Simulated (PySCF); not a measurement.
# A series of derivatives of C[SiH2]C(C)(C)C

Parent skeleton `[CH3:1][SiH2:2][C:3]([CH3:4])([CH3:5])[CH3:6]`; one hydrogen on atom 2 is replaced by X. Hydrogens on one atom are averaged.

Computed data (PySCF 2.14.0 with density-fitted response routines): shieldings: GIAO PBE0/pcSseg-1, structure optimised with GFN2-xTB. No relativistic terms, averaged over atoms made equivalent by symmetry, fast rotation or ring inversion, one computed conformer, no solvent model.

References, each an isolated molecule treated in the same way: TMS for ¹³C, ²⁹Si, ¹H.

Parent (X = H): C1 -9.6, Si2 -25.4, C3 19.8, C4/C5/C6 29.5, H(C1) 0.11, H(Si2) 3.98, H(C4)/H(C5)/H(C6) 1.03 ppm. Effects are Δδ = δ(X) − δ(H), positive for deshielding.

**Question.** Give Δδ (ppm) for X = SSiH3, CH2CN, OCHO, OC2H5, NHSiH3, SCH3, N=CH2.

**Answer.** 
```
     X                     SMILES    C1    Si2    C3  C4/C5/C6  H(C1)  H(Si2)  H(C4)/H(C5)/H(C6)
 SSiH3  C[Si@@H](S[SiH3])C(C)(C)C  +6.2  +38.7  +3.2      -1.6  +0.14   +0.83              +0.06
 CH2CN     C[Si@@H](CC#N)C(C)(C)C  +2.2  +17.2  +1.7      -0.5  +0.23   +0.17              +0.12
  OCHO      C[Si@H](OC=O)C(C)(C)C  +3.8  +35.3  +1.4      -2.2  +0.29   +1.11              +0.00
 OC2H5       CCO[Si@H](C)C(C)(C)C  +3.3  +26.9  +1.4      -2.1  -0.02   +0.85              -0.08
NHSiH3   C[Si@H](N[SiH3])C(C)(C)C  +4.3  +23.4  +2.4      -1.5  -0.06   +0.73              -0.04
  SCH3        CS[Si@H](C)C(C)(C)C  +4.3  +40.7  +2.1      -1.0  +0.12   +0.80              +0.00
 N=CH2       C=N[Si@H](C)C(C)(C)C  +5.0  +19.3  +1.1      -1.8  +0.13   +0.79              -0.06
```

**Question.** Which position responds most, and to which substituents?

**Answer.** Si2: from +17.2 ppm with CH2CN to +40.7 ppm with SCH3.

Timing: 8 timed runs behind this (PBE0/pcSseg-1 NMR shielding; inputs of 20 to 27 atoms) took 45 s to 2.2 min of wall time each (median 1.8 min), on one thread of Arm Neoverse N1 or Arm Neoverse V2. The hosts were shared with other jobs, which can slow a run.
